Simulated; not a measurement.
# Strength of the C–Si bond: Si(CH3)2F2 → Si(CH3)F2 + CH3

Species: Si(CH3)2F2 (difluorodimethylsilane), singlet; Si(CH3)F2, doublet; CH3 `[CH3]`, doublet. 

Shapes, held fixed at every level: PBE0-D4/def2-TZVP. Programs: an electronic-structure code. The zero-point and thermal change to 298 K, harmonic and unscaled (PBE0-D4/def2-TZVP), is -15.4 kJ/mol.

```tsv
level	kind	ΔH(298 K) (kJ/mol)	less CCSD(T)/CBS estimate	core time (sum over the molecules)
MP2/def2-SVP	perturbation theory	+407.3	-7.0	–
BHLYP-D4/def2-TZVPP	global hybrid	+393.7	-20.6	17 s
wB97M-V/def2-TZVPP	range-separated hybrid	+420.3	+6.0	57 s
B2PLYP/def2-TZVPP	double hybrid	+394.2	-20.1	26 s
CCSD(T)/def2-SVP	coupled cluster or CI	+398.2	-16.1	28 s
CCSD(T)/def2-TZVPP	coupled cluster or CI	+406.2	-8.1	13 min
CCSD/def2-TZVPP	coupled cluster or CI	+398.9	-15.4	–
CCSD(T)/CBS estimate	coupled cluster or CI	+414.3	0.0	15 min
```

The highest level, CCSD(T)/CBS estimate, gives ΔH(298 K) = +414.3 kJ/mol; the levels span +393.7 to +420.3. The column of differences is taken from that level and isn't an error. No measured value is set beside it here. Open shells run unrestricted. The CBS estimate extrapolates MP2 from def2-TZVPP and def2-QZVPP and adds CCSD(T) − MP2 in the triple-zeta set, cores frozen. Core time is wall time times threads, on shared x86 and Arm servers, and rough.

Timing: 18 of the runs behind this (inputs of 4 to 11 atoms) needed 0.35 s to 2.7 min of wall time each (median 3.7 s), on 2 to 4 threads of Arm Neoverse V2 (where recorded). Of these: BHLYP-D4/def2-TZVPP single point (3 runs), 0.35 to 2.8 s each; CCSD(T)/def2-TZVPP single point (3 runs), 1.1 s to 2.7 min each. Each time covers all that its run computed. Some hosts were shared with other jobs. The program was a development build.
